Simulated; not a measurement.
`[AlH2][SiH]([SiH3])Cl` + acetylene → `C#C[SiH]([SiH3])Cl` + `[AlH3]`  (formal exchange of groups at the Si–Al bond)

Gas-phase electronic energies from the program, PBE0-D4/def2-TZVP geometries. CBS: MP2 limit from def2 TZ/QZ plus the TZ coupled-cluster correction, frozen cores. This one scheme is used for every species. Functionals use def2-TZVPP.

Q: Is it downhill or uphill in electronic energy at CCSD(T)/CBS, and by how much? (Best estimate.)

A: The calculation gave: Downhill: ΔE = -6.5 kcal/mol.

Q: What do these levels give: PBE0-D4, ωB97X-V, ωB97M-V, B2PLYP, PBE, r2SCAN, PBE0, MP2/def2-TZVPP, SCS-MP2/def2-TZVPP, CCSD(T)/def2-TZVPP, SCS-MP2/def2-QZVPP, HF/CBS(def2)? (An estimate is asked.)

A: Computed: PBE0-D4 -4.4, ωB97X-V -6.7, ωB97M-V -7.7, B2PLYP -7.8, PBE -3.5, r2SCAN -6.2, PBE0 -4.2, MP2/def2-TZVPP -9.4, SCS-MP2/def2-TZVPP -9.6, CCSD(T)/def2-TZVPP -7.0, SCS-MP2/def2-QZVPP -9.4, HF/CBS(def2) -9.3 kcal/mol.

Largest T1 diagnostic among the species: 0.013.

Wall-clock times of runs on species here: CCSD(T)/def2-TZVPP single point (4 runs), 0.85 s to 8.1 min each. They ran on 2 to 4 threads of Arm Neoverse V1 or Arm Neoverse V2 (where recorded). Some shared hosts; development build.
